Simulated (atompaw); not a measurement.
# What one change does to a pseudopotential (astatine, PAW (atompaw))

astatine, PAW, made with atompaw 4.2.0.5 (LDA (PW92), non-relativistic). Core [Kr] 4d10 4f14 5s2, reference 5p6 5d10 6s2 6p5. Waves: 6s (bound): rc 1.95 bohr; 6s channel at 0.7 Ry: rc 1.95 bohr; 5p (bound): rc 1.60 bohr; 6p (bound): rc 1.95 bohr; 5d (bound): rc 1.95 bohr; 5d channel at 1.85 Ry: rc 1.95 bohr. Local part: vpsmatchnc scheme with l = 3 at -0.5 Ry, radius 1.85 bohr. Core correction: smooth core density matched at 1.20 bohr. Augmentation charge: sinc compensation charge, radius 1.70 bohr; PAW radius 1.95 bohr; waves and projectors: custom rrkj vanderbiltortho.

Change: local potential vpsmatchnc scheme with l = 3 at -0.5 Ry, radius 1.18 bohr.

Cutoffs: the cutoffs (Ry, on a coarse ladder) from which the occupation-weighted sum of valence levels, in a spherical-Bessel basis at the reference potential, stays within 10 and 1 mRy of its value at 400 Ry; they do not see the model core or the augmentation charge, which bear on the density cutoff.

Q: What does the change do?

A: The potential gets neither clearly harder nor softer (45 Ry and 80 Ry → 45 Ry and 80 Ry); both files keep a bound ghost (s); the range in which the d phases agree narrows (upper end at the end of the scan → 3.4).

```tsv
quantity	base	changed
cutoff, loose	45 Ry	45 Ry
cutoff, tight	80 Ry	80 Ry
bound ghosts	s	s
s: phases at 1.95 bohr within 0.05 rad from the reference energy up to (Ry; the scan ends near 5)	to the end of the scan	to the end of the scan
p: phases at 1.95 bohr within 0.05 rad from the reference energy up to (Ry; the scan ends near 5)	0.9	0.2
d: phases at 1.95 bohr within 0.05 rad from the reference energy up to (Ry; the scan ends near 5)	to the end of the scan	3.4
lowest overlap eigenvalue by channel	s 0.36, p 0.48, d 0.74	s 0.23, p 0.48, d 0.74
```

 A true bound ghost makes a file unfit for plane-wave use even where its test errors are small: the radial tests pick states by their node count and pass the ghost by. The cutoffs see the waves, projectors and local potential, not the compensation charge or the core.

Run times: of two timed runs behind this, the shorter needed 0.74 s of wall time and the longer 0.75 s, on one thread (processor not recorded).
